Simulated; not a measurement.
`COC(=O)C1CC1` → `CO[C]=O`• + `[CH]1CC1`• at 500 K and 1 bar (homolysis of the C–C bond).

Program: an electronic-structure code. Geometries: PBE0-D4/def2-TZVP. ΔE: electronic, gas phase. CCSD(T)/CBS adds triple-zeta CCSD(T) − MP2 to the extrapolated MP2 energy (def2 sets, frozen cores). Open shells (•) are unrestricted, without spin–orbit coupling. One conformer a species, not always the lowest.

```json
{"species": "`COC(=O)C1CC1`", "CCSD(T)/CBS energy (Eh)": "-345.39961", "H − E (kJ/mol)": "380.8", "S (J/(mol·K))": "428.1"}
{"species": "`CO[C]=O`•", "CCSD(T)/CBS energy (Eh)": "-228.17792", "H − E (kJ/mol)": "159.4", "S (J/(mol·K))": "328.7"}
{"species": "`[CH]1CC1`•", "CCSD(T)/CBS energy (Eh)": "-117.04767", "H − E (kJ/mol)": "202.1", "S (J/(mol·K))": "294.2"}
```

H − E and S are ideal-gas, rigid-rotor, harmonic terms from PBE0-D4/def2-TZVP, for one conformer and one mirror image of each species, with the whole ground term of open shells counted as degenerate. 1 Eh = 2625.50 kJ/mol, R = 8.31446 J/(mol·K).

**Question.** By hand: ΔE, ΔH, ΔS and ΔG.

**Answer.** ΔE = (-228.17792) + (-117.04767) − (-345.39961) = 0.17402 Eh = 456.9 kJ/mol. Δ(H − E) = 159.4 + 202.1 − 380.8 = -19.3, so ΔH = 437.6 kJ/mol. ΔS = 328.7 + 294.2 − 428.1 = 194.8 J/(mol·K). ΔG = 437.6 − 500 × (194.8)/1000 = 340.2 kJ/mol.

**Question.** By hand: the equilibrium constant, and the temperature at which ΔG would vanish if ΔH and ΔS stayed fixed.

**Answer.** log₁₀ K = −ΔG/(RT ln 10) = -35.5. ΔG = 0 at ΔH/ΔS = 2246 K.

The number of gas molecules changes by +1, which sets the sign of ΔS. A doubt of 5 kJ/mol in ΔE shifts log₁₀ K by 0.5 here. Other conformers and mirror images would add mixing entropy, several J/(mol·K) or more a flexible species. These are equilibria of isolated gas molecules and say nothing of rates. Largest T1 diagnostic: 0.020 (customary marks: 0.02 for closed shells, 0.045 for open ones).

Wall times of runs on species here (7 to 15 atoms): PBE0-D4/def2-TZVP relaxation (3 runs), 26 s to 2.4 min each on 2 threads, plus one NVIDIA H100 GPU for one of the runs; PBE0-D4/def2-TZVP vibrational analysis (3 runs), 59 s to 4.7 min each on 2 threads, plus one NVIDIA H100 GPU for one of the runs. The processor was AMD EPYC 7R13 (where recorded). Some hosts and some GPUs were shared, and the program was a development build.
